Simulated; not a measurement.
Reactions of `[BH2][GeH]([CH3])[CH3]`.

Computed with an electronic-structure code on PBE0-D4/def2-TZVP structures; ΔE is electronic, products minus reactants. CCSD(T)/CBS adds triple-zeta CCSD(T) − MP2 to the extrapolated MP2 energy (def2 sets, frozen cores). For Ga, Ge, Se outer-core shells are correlated without core-valence functions, which leaves a few kJ/mol of doubt a bond. Scalar relativity is left out up to krypton. Each species was taken in one conformer, which may not be the lowest.

**Question.** Order these by ΔE at CCSD(T)/CBS, lowest first. (Best estimate.)
A. `[BH2][GeH]([CH3])[CH3]` + `[NH2][GaH2]` → `B[NH][GaH2]` + `[CH3][GeH2][CH3]`
B. `[BH2][GeH]([CH3])[CH3]` + `CC(O)[SeH]` → `B[Se]C(C)O` + `[CH3][GeH2][CH3]`
C. `[BH2][GeH]([CH3])[CH3]` + `CN[SiH3]` → `BN(C)[SiH3]` + `[CH3][GeH2][CH3]`
D. `[BH2][GeH]([CH3])[CH3]` + `[SiH3][CH2][GaH2]` → `[CH3][GeH]([CH3])[SiH3]` + `B[CH2][GaH2]`
E. `[BH2][GeH]([CH3])[CH3]` + `CN[SiH3]` → `BCN[SiH3]` + `[CH3][GeH2][CH3]`
F. `[BH2][GeH]([CH3])[CH3]` + `[SiH3][GaH][SH]` → `B[S][GaH][SiH3]` + `[CH3][GeH2][CH3]`

**Answer.** C (-1.71 eV), A (-1.54 eV), B (-1.34 eV), F (-1.03 eV), D (-0.62 eV), E (-0.18 eV).

Largest T1 diagnostic: 0.014, for `B[S][GaH][SiH3]`.

Wall times of runs on species here: PBE0-D4/def2-TZVP vibrational analysis (10 runs), 11 s to 4.2 min each. They ran on 2 to 4 threads of various AMD EPYC, Arm Neoverse and Intel Xeon processors (where recorded), plus one NVIDIA H100 GPU for one of the runs. Some shared hosts and GPUs; development build.
